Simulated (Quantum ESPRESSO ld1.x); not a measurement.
Species: No4+. Configuration: [Rn] 5f11 6f1 (not the ground configuration).

Calculated with ld1.x of Quantum ESPRESSO 7.5: Dirac Kohn-Sham, BLYP, spin-unpolarised, spherical densities, point nucleus; open shells fill j = l - 1/2 first.

Energy parts (eV):
total: -1001620
kinetic: 1320803
electron-nucleus: -2668396
Hartree: 361846
exchange-correlation: -15873

Orbitals (lengths in bohr, moments of r in powers of bohr):
1s1/2: occ. 2; eigenvalue (eV) -150071; <r> 0.01157; <r^2> 0.0001915; small-component weight 1.64e-01
2s1/2: occ. 2; eigenvalue (eV) -29240.3; <r> 0.04770; <r^2> 0.002774; small-component weight 3.95e-02
2p1/2: occ. 2; eigenvalue (eV) -28265.1; <r> 0.03802; <r^2> 0.001864; small-component weight 3.96e-02
2p3/2: occ. 4; eigenvalue (eV) -21764.0; <r> 0.04974; <r^2> 0.003020; small-component weight 3.18e-02
3s1/2: occ. 2; eigenvalue (eV) -7655.43; <r> 0.1251; <r^2> 0.01808; small-component weight 1.37e-02
3p1/2: occ. 2; eigenvalue (eV) -7216.79; <r> 0.1168; <r^2> 0.01608; small-component weight 1.37e-02
3p3/2: occ. 4; eigenvalue (eV) -5678.45; <r> 0.1377; <r^2> 0.02210; small-component weight 1.14e-02
3d3/2: occ. 4; eigenvalue (eV) -5022.41; <r> 0.1180; <r^2> 0.01636; small-component weight 1.13e-02
3d5/2: occ. 6; eigenvalue (eV) -4732.42; <r> 0.1240; <r^2> 0.01792; small-component weight 1.07e-02
4s1/2: occ. 2; eigenvalue (eV) -2104.03; <r> 0.2695; <r^2> 0.08222; small-component weight 5.18e-03
4p1/2: occ. 2; eigenvalue (eV) -1901.54; <r> 0.2665; <r^2> 0.08104; small-component weight 5.07e-03
4p3/2: occ. 4; eigenvalue (eV) -1480.12; <r> 0.3060; <r^2> 0.1064; small-component weight 4.18e-03
4d3/2: occ. 4; eigenvalue (eV) -1170.68; <r> 0.2991; <r^2> 0.1031; small-component weight 3.96e-03
4d5/2: occ. 6; eigenvalue (eV) -1096.98; <r> 0.3103; <r^2> 0.1107; small-component weight 3.76e-03
4f5/2: occ. 6; eigenvalue (eV) -689.237; <r> 0.2921; <r^2> 0.09899; small-component weight 3.42e-03
4f7/2: occ. 8; eigenvalue (eV) -668.519; <r> 0.2974; <r^2> 0.1025; small-component weight 3.34e-03
5s1/2: occ. 2; eigenvalue (eV) -533.014; <r> 0.5447; <r^2> 0.3320; small-component weight 1.83e-03
5p1/2: occ. 2; eigenvalue (eV) -448.766; <r> 0.5601; <r^2> 0.3527; small-component weight 1.72e-03
5p3/2: occ. 4; eigenvalue (eV) -337.224; <r> 0.6420; <r^2> 0.4627; small-component weight 1.38e-03
5d3/2: occ. 4; eigenvalue (eV) -216.263; <r> 0.6963; <r^2> 0.5502; small-component weight 1.16e-03
5d5/2: occ. 6; eigenvalue (eV) -199.789; <r> 0.7233; <r^2> 0.5936; small-component weight 1.09e-03
5f5/2: occ. 6; eigenvalue (eV) -64.5853; <r> 0.9404; <r^2> 1.047; small-component weight 6.57e-04
5f7/2: occ. 5; eigenvalue (eV) -61.8811; <r> 0.9638; <r^2> 1.100; small-component weight 6.29e-04
6s1/2: occ. 2; eigenvalue (eV) -118.797; <r> 1.165; <r^2> 1.514; small-component weight 4.78e-04
6p1/2: occ. 2; eigenvalue (eV) -92.1346; <r> 1.272; <r^2> 1.811; small-component weight 3.99e-04
6p3/2: occ. 4; eigenvalue (eV) -72.1081; <r> 1.493; <r^2> 2.491; small-component weight 2.91e-04
6f5/2: occ. 1; eigenvalue (eV) -18.7303; <r> 3.515; <r^2> 13.86; small-component weight 5.32e-05
6f7/2: occ. 0; eigenvalue (eV) -18.5814; <r> 3.554; <r^2> 14.16; small-component weight 5.30e-05

The highest occupied level is 6f5/2 at -18.730 eV. Summed over all electrons, <r^2> = 54.83 bohr^2, which gives a Langevin (diamagnetic) susceptibility term of -43.4 x 10^-6 cm^3/mol. The density falls to 0.001 e/bohr^3 at r = 4.28 bohr.

Cost: the calculation behind this took 0.87 s (wall time) on one thread (processor not recorded).
